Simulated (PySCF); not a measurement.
Z-matrix (Å, degrees):
```
B
H 1 1.1919
H 1 1.1975 2 121.62
Si 1 1.9365 2 121.40 3 180.00
H 4 1.4981 1 122.71 2 -179.94
```
Charge 0, spin multiplicity 3.

What dipole moment, highest occupied spin orbital and total energy does PBE0-D3(BJ)/def2-TZVP run with PySCF give?


```
Property                             Result
-----------------------------  ------------
dipole moment                        0.81 D
highest occupied spin orbital      -6.58 eV
total energy                   -315.8808 Ha
```
